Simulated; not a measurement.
**Which method gave which barrier?**

Saddle point of C₂H₇BO, singlet (C₂H₇BO ([CH3][B]([CH3])[OH]) → C₂H₅B ([CH2][B][CH3]) + H₂O (still joined by a long B–O bond); bonds formed: O2–H4; bonds broken: C3–H4; bonds weakened to dative contacts: B1–O2), PBE0-D4/def2-TZVP structure:

B1  (0.048, -0.006, -0.062)
O2  (0.465, -1.259, 0.826)
C3  (1.016, 1.008, 0.309)
H4  (0.790, -0.229, 1.268)
C5  (-1.341, -0.122, -0.750)
H6  (1.212, -1.753, 0.467)
H7  (0.820, 2.070, 0.201)
H8  (2.058, 0.793, 0.548)
H9  (-2.123, -0.433, -0.052)
H10  (-1.640, 0.817, -1.218)
H11  (-1.305, -0.886, -1.536)
(Å)

Basis: def2-TZVPP, with def2-QZVPP for the basis limit; cores frozen in the correlated methods. B3LYP uses VWN-RPA correlation. Extrapolation: Hartree–Fock as exp(−7.88 √X), correlation as X^−2.97. Four methods, as single points on the PBE0-D4 structures, gave these electronic barriers from the start structure: 3.038, 3.520, 3.774, 4.196 eV.

The methods were, in alphabetical order, B3LYP-D4, BHLYP-D4, HF, SPW92. Which gave which? (A judgement: the text doesn't fix the answer.)

Computed: SPW92 3.038; B3LYP-D4 3.520; BHLYP-D4 3.774; HF 4.196 eV. For comparison, CCSD(T) at an estimated basis limit (MP2 extrapolated from triple and quadruple zeta, plus CCSD(T) − MP2 in triple zeta) gives 3.553 eV.

The T1 diagnostic stays at or below 0.013.

Labels in which every atom is bracketed show which atoms are joined, not bond orders.

For scale, one of the runs: CCSD(T)/def2-TZVPP, 222 basis functions, launched by `dft run in.yaml --threads 4 --pin off --events-out ev --progress --plain --max-ram 9574MiB`. Time: 110 s of wall clock on 4 CPU threads of an Intel Xeon; the host was shared. Peak host memory: 3.7 GiB.
